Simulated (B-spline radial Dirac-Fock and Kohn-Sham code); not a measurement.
Radiative decay of the 3p3/2 hole in Fr⁺

System: francium as Fr⁺, configuration 1s2 2s2 2p6 3s2 3p6 3d10 4s2 4p6 4d10 4f14 5s2 5p6 5d10 6s2 6p6, inside a Watson sphere of charge -1 and radius 1.6 Å (a model of the Madelung potential; inside it an electron's potential energy is raised by 9.0 eV).

Level of theory: independent-particle radiative and Coulomb Auger rates from relativistic LDA hole-state orbitals, with Dirac-Fock energies; a radial atomic solver.

```
 line  multipole  energy (eV)  width (meV)  share (%)
M3-M4         E1        531.7        0.144      0.148
M3-M5         E1        666.9         2.71       2.77
M3-N1         E1       2506.9         14.8       15.1
M3-N2         E2       2654.3       0.0461     0.0472
M3-N3         E2       2822.3       0.0387     0.0397
M3-N4         E1       3060.3         7.30       7.49
   Mγ         E1       3091.5         55.7       57.1
M3-N6         E2       3404.9        0.116      0.119
M3-N7         E2       3412.3        0.686      0.703
M3-O1         E1       3426.7         3.54       3.63
M3-O4         E1       3602.5         1.36       1.39
M3-O5         E1       3607.5         10.5       10.8
M3-P1         E1       3635.3        0.651      0.668
```

The listed lines hold 100.0 % of the radiative rate. The radiative width is 0.0975 eV in the length form and 0.0969 eV in the velocity form; the two differ because the transition energies are not eigenvalue differences of the potential that gave the orbitals.

Values without a named source are computed, but for edge energies of neutral atoms, which are taken from tables.
